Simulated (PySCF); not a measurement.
Intended: H6ClNSi2, singlet, geometry from GFN2-xTB, PBE0/6-31G* run with PySCF.

The PySCF input:
```python
from pyscf import gto, scf, dft

mol = gto.M(
    atom='''
Si    0.79388797    0.35786447   -0.75697685
Cl    1.73683234    0.19744236    1.04440163
Si   -1.33612925   -0.55959264   -0.64537585
N    -2.33019624   -0.05776733    0.67351902
H     0.85450507    1.79219770   -1.06462196
H     1.69178604   -0.29449976   -1.71358235
H    -2.10558469   -0.17249243   -1.83135875
H    -1.30312366   -2.01992135   -0.51354302
H    -2.70621473    0.87684881    0.67689742
H    -2.05476619   -0.31008747    1.60968539
''',
    basis='6-31g*',
    verbose=4,
)

mf = dft.RKS(mol)
mf.xc = '0.25*HF + 0.75*PBE + PBE'
mf.kernel()
```

The log (banner, timings and long lists left out):

```
PySCF version 2.14.0

[INPUT] verbose = 4
[INPUT] num. atoms = 10
[INPUT] num. electrons = 58
[INPUT] charge = 0
[INPUT] spin (= nelec alpha-beta = 2S) = 0
[INPUT] symmetry False subgroup None
[INPUT] Mole.unit = angstrom
[INPUT] Symbol           X                Y                Z      unit          X                Y                Z       unit  Magmom
[INPUT]  1 Si     0.793887970000   0.357864470000  -0.756976850000 AA    1.500230836887   0.676265838013  -1.430478929136 Bohr   0.0
[INPUT]  2 Cl     1.736832340000   0.197442360000   1.044401630000 AA    3.282137446887   0.373111985788   1.973633044749 Bohr   0.0
[INPUT]  3 Si    -1.336129250000  -0.559592640000  -0.645375850000 AA   -2.524918349521  -1.057476830922  -1.219583603908 Bohr   0.0
[INPUT]  4 N     -2.330196240000  -0.057767330000   0.673519020000 AA   -4.403432710091  -0.109164432647   1.272766487485 Bohr   0.0
[INPUT]  5 H      0.854505070000   1.792197700000  -1.064621960000 AA    1.614780554352   3.386762814075  -2.011843930598 Bohr   0.0
[INPUT]  6 H      1.691786040000  -0.294499760000  -1.713582350000 AA    3.197012276962  -0.556523890150  -3.238201333389 Bohr   0.0
[INPUT]  7 H     -2.105584690000  -0.172492430000  -1.831358750000 AA   -3.978978396177  -0.325963451261  -3.460766473326 Bohr   0.0
[INPUT]  8 H     -1.303123660000  -2.019921350000  -0.513543020000 AA   -2.462546823841  -3.817098144662  -0.970455660982 Bohr   0.0
[INPUT]  9 H     -2.706214730000   0.876848810000   0.676897420000 AA   -5.114004673964   1.657004103551   1.279150738225 Bohr   0.0
[INPUT] 10 H     -2.054766190000  -0.310087470000   1.609685390000 AA   -3.882945349116  -0.585980392959   3.041864533814 Bohr   0.0

nuclear repulsion = 270.848825293215
number of shells = 42
number of NR pGTOs = 204
number of NR cGTOs = 80
basis = 6-31g*
ecp = {}

******** <class 'pyscf.dft.rks.RKS'> ********
method = RKS
initial guess = minao
damping factor = 0
level_shift factor = 0
DIIS = <class 'pyscf.scf.diis.CDIIS'>
diis_start_cycle = 1
diis_space = 8
diis_damp = 0
SCF conv_tol = 1e-09
SCF conv_tol_grad = None
SCF max_cycles = 50
direct_scf = True
direct_scf_tol = 1e-13
XC library pyscf.dft.libxc version 7.1.2
    S. Lehtola, C. Steigemann, M. J. T. Oliveira, and M. A. L. Marques,  SoftwareX 7, 1–5 (2018)
XC functionals = 0.25*HF + 0.75*PBE + PBE
    J. P. Perdew, K. Burke, and M. Ernzerhof,  Phys. Rev. Lett. 77, 3865 (1996)
    J. P. Perdew, K. Burke, and M. Ernzerhof,  Phys. Rev. Lett. 78, 1396 (1997)
    J. P. Perdew, K. Burke, and M. Ernzerhof,  Phys. Rev. Lett. 77, 3865 (1996)
    J. P. Perdew, K. Burke, and M. Ernzerhof,  Phys. Rev. Lett. 78, 1396 (1997)
radial grids:
    Treutler-Ahlrichs [JCP 102, 346 (1995); DOI:10.1063/1.469408] (M4) radial grids

becke partition: Becke, JCP 88, 2547 (1988); DOI:10.1063/1.454033
pruning grids: <function nwchem_prune>
grids dens level: 3
symmetrized grids: False
atomic radii adjust function: <function treutler_atomic_radii_adjust>
small_rho_cutoff = 0
Set gradient conv threshold to 3.16228e-05
Initial guess from minao.
tot grids = 129992
init E= -1175.2486719811
  HOMO = -0.761433098509563  LUMO = -0.49672685612829  gap/eV = 7.20302
cycle= 1 E= -1175.98510064844  delta_E= -0.736  |g|= 1.13  |ddm|= 4.26
  HOMO = -0.373292026412799  LUMO = -0.298375284550632  gap/eV = 2.03859
cycle= 2 E= -1175.81965451894  delta_E= 0.165  |g|= 1.35  |ddm|= 2.47
  HOMO = -0.631994956950564  LUMO = -0.271763529535622  gap/eV = 9.80240
cycle= 3 E= -1176.33035032637  delta_E= -0.511  |g|= 0.12  |ddm|= 1.63
  HOMO = -0.635701619119057  LUMO = -0.303977025791012  gap/eV = 9.02669
cycle= 4 E= -1176.33475661623  delta_E= -0.00441  |g|= 0.0236  |ddm|= 0.193
  HOMO = -0.636189094091027  LUMO = -0.296243927421361  gap/eV = 9.25038
cycle= 5 E= -1176.33499523027  delta_E= -0.000239  |g|= 0.00396  |ddm|= 0.0484
  HOMO = -0.636544926509048  LUMO = -0.29571292255077  gap/eV = 9.27451
cycle= 6 E= -1176.33500251958  delta_E= -7.29e-06  |g|= 0.000951  |ddm|= 0.00812
  HOMO = -0.636719858621464  LUMO = -0.295868643397263  gap/eV = 9.27503
cycle= 7 E= -1176.33500292053  delta_E= -4.01e-07  |g|= 0.000289  |ddm|= 0.00202
  HOMO = -0.636680774034425  LUMO = -0.295852823140972  gap/eV = 9.27440
cycle= 8 E= -1176.33500294911  delta_E= -2.86e-08  |g|= 6.64e-05  |ddm|= 0.000456
  HOMO = -0.636687313959051  LUMO = -0.295862715955527  gap/eV = 9.27431
cycle= 9 E= -1176.33500295077  delta_E= -1.66e-09  |g|= 1.43e-05  |ddm|= 0.00011
  HOMO = -0.636687217623169  LUMO = -0.295861938904431  gap/eV = 9.27433
cycle= 10 E= -1176.33500295085  delta_E= -7.78e-11  |g|= 2.41e-06  |ddm|= 2.34e-05
  HOMO = -0.636687407891889  LUMO = -0.295862491933298  gap/eV = 9.27432
Extra cycle  E= -1176.33500295085  delta_E= 2.05e-12  |g|= 1.1e-06  |ddm|= 4.87e-06
converged SCF energy = -1176.33500295085
```

### Question
Diagnose this run.

### Answer
The text has no comma between exchange and correlation. The run ends without an error, but with the wrong result: -1176.33500 Eh against -1097.07826 Eh for the correct input (-79.26 Eh). Signs: functional in use 0.25*HF + 0.75*PBE + PBE in place of pbe0. Mend: '0.25*HF + 0.75*PBE, PBE'.
```diff
 mf = dft.RKS(mol)
-mf.xc = '0.25*HF + 0.75*PBE + PBE'
+mf.xc = 'pbe0'
 mf.kernel()
```
